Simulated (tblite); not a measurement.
Calculated harmonic vibrations of the isolated species, GFN2-xTB (tblite), most abundant isotopes, no scaling. The method is semi-empirical: single wavenumbers can be off by several per cent or more. Modes of hydrogen on silicon can be 10 to 20 % off. One conformer each. Open shells enter through the occupations alone, without spin polarisation, and single modes of such species can be off by tens of per cent. Thermal functions are those of the rigid rotor and harmonic oscillator, without mixing of conformers.

Question: Order these by their heat capacity Cp at 500 K, highest first (cal/(mol K)).
A. `CSC1=C(C2CC2)P=CO1`
B. `c1cc([P@](=S)(C=C)C)co1`
C. `NCc1ccccc1Cl`
D. `C(/OC(C)C)=C/[SiH2]S[SiH3]`
E. `CS[CH2]` [radical]

Answer: D (73.9), B (61.8), A (60.2), C (51.6), E (23.9).

```tsv
SMILES	atoms	mass (u)	symmetry number	modes under 300 cm⁻¹	ZPE (kcal/mol)	S translation (cal/(mol K))	S rotation	S vibration	S spin	S	Cp
CC(C)O/C=C\[SiH2]S[SiH3]	23	178.03	1	11	108.1	44.0	32.6	76.0	0.0	152.6	73.9
C=C[P@@](C)(=S)c1ccoc1	19	172.01	1	10	87.5	43.9	32.1	59.1	0.0	135.1	61.8
CSc1ocpc1C1CC1	19	172.01	1	8	89.2	43.9	32.1	54.7	0.0	130.7	60.2
NCc1ccccc1Cl	17	141.03	1	5	83.2	43.3	31.0	38.9	0.0	113.2	51.6
[CH2]SC	8	61.01	1	3	37.9	40.8	24.8	14.4	1.4	81.4	23.9
```

Entropies and Cp are for 500 K and 1 bar.

Cost: of two of the runs behind this (GFN2-xTB harmonic vibrations; inputs of 19 to 23 atoms), the shorter needed 0.79 s of wall time and the longer 1.5 s, on one thread of Arm Neoverse V1 or Arm Neoverse V2. The hosts were shared, so the times are rough.
